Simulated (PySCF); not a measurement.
C7H6F4.
InChI=1S/C7H6F4/c8-6-4-2-1-3-5(6)7(9,10)11/h2-4,6H,1H2/t6-/m1/s1

Computed with PBE0-D3(BJ)/def2-SVP geometry optimisation, gas phase (PySCF 2.14.0).

Take the most abundant isotopes and a rigid rotor. 

Problem. Give the principal moments of inertia and the rotational constants in MHz.

Solution. Ia = 275.56, Ib = 565.55, Ic = 728.14 u·Å²; 505379 MHz·u·Å²/I gives A = 1834, B = 893.6, C = 694.1 MHz.

Problem. Classify the top.

Solution. An asymmetric top; Ray's κ = -0.650.

Problem. Is it planar, by Δ = Ic − Ia − Ib?

Solution. Not planar: Δ = Ic − Ia − Ib = -112.98 u·Å². For a rigid frame Δ = −2 Σ m c², so Σ m c² = 56.49 u·Å² lies off the ab plane: 3.99 from hydrogen and 52.50 from heavier atoms. The atom farthest from that plane is 1.39 Å away.

Problem. Give the other two planar moments, Paa and Pbb, and the rms extents of the mass along the axes.

Solution. Paa = Σ m a² = (Ib + Ic − Ia)/2 = 509.06 and Pbb = Σ m b² = (Ia + Ic − Ib)/2 = 219.07 u·Å². With the mass M = 166.04 u, the rms extents √(P/M) along a, b and c are 1.75, 1.15, 0.58 Å.

Problem. List the rotational levels J(Ka,Kc) to J = 3 (MHz).

Solution. Above 0(0,0):
J = 1: 1(0,1) 1588, 1(1,1) 2528, 1(1,0) 2728
J = 2: 2(0,2) 4734, 2(1,2) 5504, 2(1,1) 6102, 2(2,1) 8924, 2(2,0) 8952
J = 3: 3(0,3) 9387, 3(1,3) 9951, 3(1,2) 11145, 3(2,2) 13687, 3(2,1) 13826, 3(3,1) 18904, 3(3,0) 18907

Problem. Predict some low-J microwave lines.

Solution. The dipole components are |μa| = 3.28 D, |μb| = 2.25 D, |μc| = 0.80 D. The squared components, which scale the intensities, stand as 1.00 : 0.47 : 0.06 (a : b : c). Some lines, for components of 0.1 D or more:

```tsv
type	branch	J(Ka,Kc)	MHz	lower level (cm⁻¹)
c	Q	4(1,4) ← 4(0,4)	370	0.516
b	Q	1(1,0) ← 1(0,1)	1140	0.053
a	Q	3(1,2) ← 3(1,3)	1195	0.332
a	Q	4(1,3) ← 4(1,4)	1977	0.529
a	R	2(1,1) ← 1(1,0)	3375	0.091
a	R	3(2,2) ← 2(2,1)	4763	0.298
c	Q	4(3,2) ← 4(2,2)	4895	0.681
b	Q	4(3,1) ← 4(2,2)	4913	0.681
b	Q	3(3,1) ← 3(2,2)	5217	0.457
b	R	4(0,4) ← 3(1,3)	5531	0.332
a	R	4(2,3) ← 3(2,2)	6328	0.457
a	R	4(3,1) ← 3(3,0)	6416	0.631
a	R	4(1,3) ← 3(1,2)	6684	0.372
b	R	3(3,0) ← 2(2,1)	9983	0.298
b	R	4(3,1) ← 3(2,2)	11636	0.457
```

PBE0-D3(BJ)/def2-SVP frequencies: not computed here. No vibrational averaging or centrifugal distortion is included, and the geometry carries the error of its method.

On one thread, Intel Xeon Platinum 8488C (x86_64), no GPU (shared host), this took 3.8 min and 0.79 GiB of memory at its peak. These figures are those of the optimisation.

Conformer computed: `[F:1][C@@H:2]1[CH:3]=[CH:4][CH2:5][CH:6]=[C:7]1[C:8]([F:9])([F:10])[F:11]`: C6–C7–C8–F9 -111°.
